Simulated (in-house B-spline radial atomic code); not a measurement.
Two electrons outside the [Xe] 4f14 5d10 core: Pu¹⁴⁺

Computed with a B-spline radial code for spherical atoms: configuration interaction (CI) of the two valence electrons in the field of the frozen Dirac-Fock core, alone and with many-body perturbation theory for the core (screened one- and two-electron correlation potentials), Breit and QED terms; no-pair Dirac Hamiltonian, finite nucleus. Labels give the configuration (outer n counted up each series) and the leading LS term, or the jj pair where no LS term holds 70 %.

Command:
```bash
python run_mb.py task.json out
```
Settings (nuclear radius in fm, box in bohr, cutoff in hartree):
```
basis_form          3
Z                   94
core_configuration  [Xe] 4f14 5d10
rms_radius          5.8948
mass_number         244
speed_of_light      137.036
box_radius          5.625
lmax                6
intervals           59
virtual_cutoff      17672.0
```

Run time, properties included: 75 s on 1 thread of AMD EPYC 9R45 96-Core Processor, with other jobs on the host.

Excitation energies (eV):

| level | purity of the LS term | CI alone | CI + MBPT + Breit + QED |
| --- | --- | --- | --- |
| 6s2 1S0 | 0.999 | 0 | 0 |
| 6s6p 3P°0 | 1.0 | 21.645 | 22.591 |
| 6s6p 3P°1 | 0.781 | 23.749 | 24.312 |
| 5f6s 3F°2 | 1.0 | 32.744 | 32.091 |
| 5f6s 3F°3 | 0.873 | 33.072 | 32.461 |
| 5f6s 3F°4 | 1.0 | 34.21 | 33.666 |
| 5f6s 1F°3 | 0.873 | 35.304 | 34.839 |
| 6s6p 3P°2 | 1.0 | 40.506 | 41.591 |
| 6s6p 1P°1 | 0.777 | 45.578 | 45.367 |
| 6p2 3P0 | 0.713 | 51.202 | 51.151 |
| 5f6p 3G3 | 0.711 | 57.445 | 57.018 |
| 5f6p (5/2,1/2)2 | 0.505 (3F) | 58.424 | 57.966 |
| 5f6p (7/2,1/2)3 | 0.485 (3D) | 59.578 | 59.146 |
| 5f6p (7/2,1/2)4 | 0.427 (3G) | 59.699 | 59.405 |
| 5f2 3H4 | 0.887 | 66.315 | 65.105 |
| 5f2 3F2 | 0.823 | 67.241 | 66.091 |
| 5f2 3H5 | 1.0 | 67.619 | 66.486 |
| 5f2 3F3 | 0.992 | 68.298 | 67.155 |
| 5f2 (5/2,7/2)4 | 0.46 (1G) | ? | ? |
| 5f2 3H6 | 0.929 | ? | ? |
| 6p2 3P1 | 0.986 | 67.697 | 67.874 |

(1) Where does 5f2 (5/2,7/2)4 lie?

(2) Where does 5f2 3H6 lie?

(3) What is the first ionisation energy?

Answers

(1) 68.323 eV in CI alone and 67.232 eV with all corrections.

(2) 68.757 eV in CI alone and 67.663 eV with all corrections.

(3) 261.17 eV to the 6s1/2 state of the next ion (258.77 eV from CI alone). NIST lists 258 ± 3 eV (tabulated theory).
